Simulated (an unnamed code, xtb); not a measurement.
Relative energy of two isomers of CH9FOSi3

Structure I is `CO[SiH2][Si@@H](F)[SiH3]`, a singlet and structure II is `CO[Si@@H](F)[SiH2][SiH3]`, a singlet. Both are isolated molecules in the gas phase, relaxed with B3LYP-D3(BJ)/def2-SVP, each in the lowest conformer that the search found.

Problem. Estimate E(II) − E(I) at the level CCSD(T)/def2-SVP + ΔMP2/def2-TZVPP.

Solution. Calculated at CCSD(T)/def2-SVP + ΔMP2/def2-TZVPP: E(II) − E(I) = −44.7 kJ/mol, so structure II lies lower.

How the difference moves with the method:

| level | geometry | E(II) − E(I) (kJ/mol) | departure from the last row (kJ/mol) | job, with rough time for the two |
| --- | --- | --- | --- | --- |
| B3LYP-D3(BJ)/def2-SVP | B3LYP-D3(BJ)/def2-SVP | −42.4 | +2.3 | optimisation, 2.5 min |
| HF/def2-SVP | B3LYP-D3(BJ)/def2-SVP | −45.0 | −0.4 | part of the CCSD(T) run |
| MP2/def2-SVP | B3LYP-D3(BJ)/def2-SVP | −50.7 | −6.0 | part of the CCSD(T) run |
| CCSD(T)/def2-SVP | B3LYP-D3(BJ)/def2-SVP | −48.9 | −4.2 | single point |
| CCSD(T)/def2-SVP + ΔMP2/def2-TZVPP | B3LYP-D3(BJ)/def2-SVP | −44.7 |  | single point, 68 s |

As drawn, both hold the same kinds of bond in the same numbers.

The levels shown agree on the order. The largest departure from CCSD(T)/def2-SVP + ΔMP2/def2-TZVPP is that of MP2/def2-SVP, 6.0 kJ/mol. Levels run at GFN2-xTB geometries aren't shown. The last row adds to CCSD(T) the change of the MP2 difference between the two basis sets, here +4.2 kJ/mol.

With thermal terms from frequencies at re-optimised GFN2-xTB minima (ideal gas, soft modes damped towards free rotors, one conformer each, 298.15 K, 1 atm): on the last row, ΔE + ΔZPE = −44.9, ΔH = −45.2, ΔG = −43.7 kJ/mol.

The correlated steps freeze 18 core orbitals. Run with the unnamed code, xtb 6.7.1; the last row on 2 threads of Intel(R) Xeon(R) Platinum 8488C (Sapphire Rapids) on a shared host.

Wall-clock times with 15 atoms in the input: unnamed code (10 runs), 0.28 s to 1.7 min each. They ran on 2 threads of Intel Xeon Platinum 8488C (Sapphire Rapids). The machines were shared, so the times are rough. The unnamed code was a development build.
